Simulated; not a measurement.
Results of a calculation; reference values are marked as such.
All-electron atom: the tin ion Sn4+ in [Kr] 4d10. Code: a radial shooting solver on a logarithmic mesh with Libxc functionals. Model: scalar-relativistic Kohn-Sham, B86b exchange with PBE correlation, spin-polarised, spherical densities, finite nucleus; Fermi nuclear charge, rms radius 4.6519 fm.

Local quantities along the radius. ELF = 1/(1 + alpha^2) is the electron localisation function; alpha = (tau - tau_W)/tau_unif compares the Pauli kinetic energy density with that of the uniform gas (summed over spins); s = |grad rho|/(2 (3 pi^2)^(1/3) rho^(4/3)) is the reduced gradient; -r V(r) is the screened charge that the Kohn-Sham potential of spin up presents (atomic units); 4 pi r^2 rho is in e/bohr. tau is taken from the large components.

r (bohr)	ELF	alpha	s	-r V(r)	4 pi r^2 rho
0.002309	0.999	0.02471	0.5623	49.47	6.526
0.003055	0.999	0.02689	0.5307	49.27	10.20
0.004042	0.999	0.03055	0.5132	49.02	15.56
0.005348	0.999	0.03658	0.5087	48.69	22.99
0.007019	0.998	0.04641	0.5168	48.27	32.29
0.009287	0.996	0.06435	0.5390	47.72	43.39
0.01229	0.990	0.09893	0.5773	47.00	54.35
0.01626	0.971	0.1724	0.6328	46.09	62.30
0.02134	0.899	0.3355	0.6962	44.99	64.43
0.02824	0.660	0.7179	0.7307	43.59	60.67
0.03736	0.366	1.315	0.6284	41.87	56.00
0.04943	0.345	1.379	0.3869	39.81	58.99
0.06489	0.574	0.8610	0.2827	37.51	71.50
0.08585	0.750	0.5775	0.3621	34.74	82.28
0.1136	0.669	0.7040	0.4991	31.58	75.69
0.1503	0.361	1.331	0.4813	28.08	59.84
0.1973	0.397	1.233	0.2411	24.52	59.30
0.261	0.708	0.6415	0.2803	20.84	67.85
0.3454	0.738	0.5953	0.5311	17.25	54.11
0.457	0.305	1.509	0.7317	13.93	27.54
0.6046	0.297	1.540	0.2401	11.00	20.56
0.7936	0.743	0.5878	0.2923	8.603	23.70
1.05	0.740	0.5922	0.5820	6.622	17.51
1.389	0.491	1.018	1.014	5.406	7.530
1.838	0.156	2.329	1.880	4.778	1.975
2.413	0.021	6.842	4.064	4.506	0.3168
3.193	0.001	32.92	11.88	4.301	0.02259
4.224	0.000	325.7	50.39	4.130	0.0005430

On this mesh the ELF has minima near r = 0.043, 0.17, 0.52 bohr, which separate the shells, and maxima near 0.086 (0.75), 0.30 (0.77), 0.92 (0.78).

The calculation behind this needed 0.27 s of wall time on one thread (processor not recorded).
